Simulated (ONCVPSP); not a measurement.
# Fm (Z = 100), ONCV: configuration errors across variants

| Item | Value |
| --- | --- |
| Element | Fm |
| Generator | ONCVPSP 4.0.1 |
| Type | optimised norm-conserving Vanderbilt (ONCV) |
| Functional | PBE |
| Relativity | scalar-relativistic |
| Frozen core | [Xe] 4f14 5d10 |
| Valence charge | 22 |
| Reference configuration | 5f12 6s2 6p6 7s1 (charge +1) |
| Partial waves | 6s+7s: rc 2.30 bohr, ncon 3, nbas 7, qcut 6.3 1/bohr, 2 projectors; 6p: rc 2.70 bohr, ncon 5, nbas 8, qcut 6.3 1/bohr, 2 projectors, debl 2.8 Ha; d scattering state at 0.23 Ha: rc 2.10 bohr, ncon 4, nbas 7, qcut 5 1/bohr, 2 projectors, debl 1 Ha; 5f: rc 1.45 bohr, ncon 4, nbas 9, qcut 13.6 1/bohr, 2 projectors, debl 2.5 Ha |
| Local potential | polynomial inside 1.40 bohr (lpopt 5, dvloc0 0 Ha) |
| Core correction | none |

In the d channel the program set the typed energies aside and used 0.050, 1.050 Ha.

All-electron excitation energies from the reference (eV): (1) 5f12 6s2 6p6 7s2 -6.736; (2) 5f12 6s2 6p6 7s0 12.631; (3) 5f11 6s2 6p6 7s0 39.799; (4) 5f12 6s2 6p6 6d1 7s0 3.398.

2 further variants failed, have other tests or too few solved ones, and are left out.

Errors AE − PS in meV (a dash: test not solved or not reliable):

```json
{"change": "base", "(1)": "+5.4", "(2)": "-8.3", "(3)": "+61", "(4)": "-9.9", "bound ghosts": "none", "GHOST(+) flags above zero": "s, p"}
{"change": "p: qcut 3.6", "(1)": "+5.4", "(2)": "-8.3", "(3)": "+67", "(4)": "-9.9", "bound ghosts": "none", "GHOST(+) flags above zero": "s, p"}
{"change": "p: qcut 4.3", "(1)": "+5.5", "(2)": "-8.2", "(3)": "+75", "(4)": "-9.9", "bound ghosts": "none", "GHOST(+) flags above zero": "s, p"}
{"change": "p: qcut 5.2", "(1)": "+5.5", "(2)": "-8.2", "(3)": "+71", "(4)": "-9.9", "bound ghosts": "none", "GHOST(+) flags above zero": "s, p"}
{"change": "p: qcut 6.7", "(1)": "+5.4", "(2)": "-8.3", "(3)": "+56", "(4)": "-9.9", "bound ghosts": "none", "GHOST(+) flags above zero": "s, p"}
{"change": "p: qcut 7.6", "(1)": "+5.4", "(2)": "-8.4", "(3)": "+44", "(4)": "-10.0", "bound ghosts": "none", "GHOST(+) flags above zero": "s, p"}
{"change": "p: qcut 8.8", "(1)": "+5.4", "(2)": "-8.4", "(3)": "+41", "(4)": "-10.0", "bound ghosts": "none", "GHOST(+) flags above zero": "s, p"}
```

Question: Give the same row for: p: qcut 5.8.

Answer: +5.4, -8.2, +66, -9.9; bound ghosts: none; GHOST(+) flags above zero: s, p.

Run times: 8 timed runs behind this took 5.2 to 8.4 s of wall time each (median 7.5 s), on one thread (processor not recorded).
